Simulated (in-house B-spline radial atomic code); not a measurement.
Inner levels of oganesson as electrons are removed. A shift is the extra binding of the orbital against the neutral atom ([Rn] 5f14 6d10 7s2 7p6). The density at the nucleus is averaged over the nuclear charge. Computed with a radial B-spline atomic code at the basis-set limit: Dirac-Hartree-Fock, average of the configuration, finite nuclei.

For ions that NIST doesn't list, the configuration is carried over from the isoelectronic series.

| ion | configuration | shift of 3d5/2 (eV) | shift of 4p1/2 (eV) | shift of 3d3/2 (eV) | radius of 3d5/2 (bohr) | radius of 4p1/2 (bohr) | radius of 3d3/2 (bohr) | Σ<r²> (bohr²) | change of density at nucleus (bohr⁻³) |
| --- | --- | --- | --- | --- | --- | --- | --- | --- | --- |
| Og56+ | [Kr] 4d10 4f14 5s2 | 2377.63 | 2271.62 | 2384.35 | 0.10372 | 0.20036 | 0.097014 | 2.4663 | -34902.7 |
| Og57+ | [Kr] 4d10 4f14 5s1 | 2456.59 | 2344.68 | 2463.77 | 0.10368 | 0.2002 | 0.096984 | 2.2966 | -143606 |
| Og58+ | [Kr] 4d10 4f14 | 2536.09 | 2418.17 | 2543.74 | 0.10365 | 0.20003 | 0.096952 | 2.1292 | -254321 |
| Og59+ | [Kr] 4d10 4f13 | ? | ? | ? | ? | ? | ? | ? | ? |
| Og60+ | [Kr] 4d10 4f12 | 2771.05 | 2623.66 | 2779.51 | 0.10351 | 0.19901 | 0.096839 | 1.9797 | -244126 |
| Og61+ | [Kr] 4d10 4f11 | 2890.5 | 2727.75 | 2899.4 | 0.10343 | 0.19849 | 0.096779 | 1.9077 | -238835 |
| Og62+ | [Kr] 4d10 4f10 | 3011.27 | 2832.74 | 3020.63 | 0.10335 | 0.19797 | 0.096718 | 1.8374 | -233415 |
| Og63+ | [Kr] 4d10 4f9 | 3133.34 | 2938.62 | 3143.19 | 0.10327 | 0.19745 | 0.096654 | 1.7687 | -227867 |
| Og64+ | [Kr] 4d10 4f8 | ? | ? | ? | ? | ? | ? | ? | ? |
| Og65+ | [Kr] 4d10 4f7 | 3381.37 | 3153.02 | 3392.28 | 0.10311 | 0.19639 | 0.096521 | 1.6362 | -216383 |
| Og66+ | [Kr] 4d10 4f6 | 3507.32 | 3261.54 | 3518.79 | 0.10302 | 0.19586 | 0.096452 | 1.5722 | -210446 |
| Og67+ | [Kr] 4d10 4f5 | 3634.57 | 3370.92 | 3646.62 | 0.10293 | 0.19532 | 0.096381 | 1.5097 | -204380 |
| Og68+ | [Kr] 4d10 4f4 | ? | ? | ? | ? | ? | ? | ? | ? |
| Og69+ | [Kr] 4d10 4f3 | 3892.89 | 3592.29 | 3906.2 | 0.10275 | 0.19424 | 0.096233 | 1.389 | -191859 |

(1) Fill in the row of Og59+.

(2) Fill in the row of Og64+.

(3) Fill in the row of Og68+.

## Answers

(1) shift of 3d5/2 (eV): 2652.91; shift of 4p1/2 (eV): 2520.46; shift of 3d3/2 (eV): 2660.95; radius of 3d5/2 (bohr): 0.10358; radius of 4p1/2 (bohr): 0.19952; radius of 3d3/2 (bohr): 0.096897; Σ<r²> (bohr²): 2.0536; change of density at nucleus (bohr⁻³): -249289.

(2) shift of 3d5/2 (eV): 3256.71; shift of 4p1/2 (eV): 3045.38; shift of 3d3/2 (eV): 3267.07; radius of 3d5/2 (bohr): 0.10319; radius of 4p1/2 (bohr): 0.19692; radius of 3d3/2 (bohr): 0.096589; Σ<r²> (bohr²): 1.7017; change of density at nucleus (bohr⁻³): -222189.

(3) shift of 3d5/2 (eV): 3763.09; shift of 4p1/2 (eV): 3481.17; shift of 3d3/2 (eV): 3775.76; radius of 3d5/2 (bohr): 0.10284; radius of 4p1/2 (bohr): 0.19478; radius of 3d3/2 (bohr): 0.096308; Σ<r²> (bohr²): 1.4487; change of density at nucleus (bohr⁻³): -198185.

Run times: 15 timed runs behind this took 0.58 to 3.4 s of wall time each (median 0.86 s), on one thread (processor not recorded).
